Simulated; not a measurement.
Reactions of `N#[C][Ga]([F])[F]`.

Isolated molecules relaxed with PBE0-D4/def2-TZVP; ΔE leaves out vibrations. CCSD(T)/CBS is the MP2 limit (def2-TZVPP, def2-QZVPP) plus CCSD(T) − MP2 in def2-TZVPP, frozen cores. This one scheme is used for every species, atoms too. Open shells (•) are unrestricted, without spin–orbit coupling. Spin–orbit coupling would lower the free atoms: a little for C, F; clearly for Ga. def2 core potentials past Kr. For Ga, I outer-core shells are correlated without core-valence functions, so the limit isn't a true one: a few kJ/mol of doubt a bond, and 10 to 20 or more in all where bonds break to atoms. Scalar relativity is left out up to krypton. One conformer a species, not always the lowest.

```
                                                          reaction  CCSD(T)/CBS(def2) (kJ/mol)
              `N#[C][Ga]([F])[F]` + HI → `[F][Ga]([F])[I]` + `C#N`                         -98
            `N#[C][Ga]([F])[F]` + H₂O → `[OH][Ga]([F])[F]` + `C#N`                         -22
`N#[C][Ga]([F])[F]` + `CC(C)C#N` → `CC(C)(C#N)C#N` + `[F][GaH][F]`                          51
            `N#[C][Ga]([F])[F]` + HCl → `[F][Ga]([F])[Cl]` + `C#N`                           ?
          `N#[C][Ga]([F])[F]` + CH₃SH → `C[S][Ga]([F])[F]` + `C#N`                         -64
                  `N#[C][Ga]([F])[F]` + H₂ → `N#[C][GaH][F]` + H–F                          42
                  `N#[C][Ga]([F])[F]` + H₂ → `C#N` + `[F][GaH][F]`                           ?
            `N#[C][Ga]([F])[F]` + H₂S → `[F][Ga]([F])[SH]` + `C#N`                         -64
                        `N#[C][Ga]([F])[F]` → C• + 2 F• + Ga• + N•                        2094
           `N#[C][Ga]([F])[F]` + NH₃ → `[NH2][Ga]([F])[F]` + `C#N`                           ?
```

Question: Fill in the missing values. (An estimate is asked.)

Answer: Computed: `N#[C][Ga]([F])[F]` + HCl → `[F][Ga]([F])[Cl]` + `C#N`: -76.5 kJ/mol; `N#[C][Ga]([F])[F]` + H₂ → `C#N` + `[F][GaH][F]`: -3.0 kJ/mol; `N#[C][Ga]([F])[F]` + NH₃ → `[NH2][Ga]([F])[F]` + `C#N`: -18.0 kJ/mol.

Largest T1 diagnostic: 0.015, for `N#[C][Ga]([F])[F]`.

Wall-clock times of runs on species here (2 to 13 atoms): PBE0-D4/def2-TZVPP single point (20 runs), 0.05 to 3.3 s each on 2 to 4 threads, plus one NVIDIA H100 GPU for one of the runs; PBE0-D4/def2-TZVP vibrational analysis (20 runs), 0.15 s to 2.1 min each on 2 to 4 threads, plus one NVIDIA H100 GPU for 2 of the runs. They ran on various AMD EPYC, Arm Neoverse and Intel Xeon processors (where recorded). Some hosts and some GPUs were shared with other jobs. The program was a development build.
